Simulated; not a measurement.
Species: neutral fermium. Configuration: [Rn] 5f12 7s2.

Method: scalar-relativistic Kohn-Sham, PBE, spin-unpolarised, spherical densities, point nucleus; computed with a radial shooting solver on a logarithmic mesh with Libxc functionals.

Energy parts (eV):
total: -945150.80
kinetic: 1161656.55
electron-nucleus: -2439237.06
Hartree: 347421.47
exchange-correlation: -14991.77

Orbitals (lengths in bohr, moments of r in powers of bohr; r(max) is where P^2 peaks; r(90%) holds 90 % of the orbital's charge):
| orbital | occ. | eigenvalue (eV) | r(max) | r(90%) |
|---|---|---|---|---|
| 1s | 2 | -142994.0 | 0.006887 | 0.0224 |
| 2s | 2 | -27628.76 | 0.04214 | 0.0788 |
| 2p | 6 | -22143.63 | 0.03708 | 0.0789 |
| 3s | 2 | -7154.597 | 0.1201 | 0.191 |
| 3p | 6 | -5662.864 | 0.1253 | 0.204 |
| 3d | 10 | -4545.937 | 0.1029 | 0.193 |
| 4s | 2 | -1907.036 | 0.2665 | 0.399 |
| 4p | 6 | -1422.310 | 0.2895 | 0.439 |
| 4d | 10 | -996.7356 | 0.2919 | 0.464 |
| 4f | 14 | -566.3359 | 0.2497 | 0.467 |
| 5s | 2 | -437.2461 | 0.5423 | 0.797 |
| 5p | 6 | -282.0976 | 0.6083 | 0.913 |
| 5d | 10 | -136.4897 | 0.6780 | 1.08 |
| 6s | 2 | -60.0674 | 1.138 | 1.78 |
| 6p | 6 | -24.8991 | 1.396 | 2.35 |
| 5f | 12 | -4.9696 | 0.8247 | 1.82 |
| 7s | 2 | -4.0467 | 3.195 | 5.74 |

The highest occupied level is 7s at -4.047 eV. Summed over all electrons, <r^2> = 87.73 bohr^2, which gives a Langevin (diamagnetic) susceptibility term of -69.5 x 10^-6 cm^3/mol.

Cost: the run behind this took 0.28 s of wall time on one thread (processor not recorded).
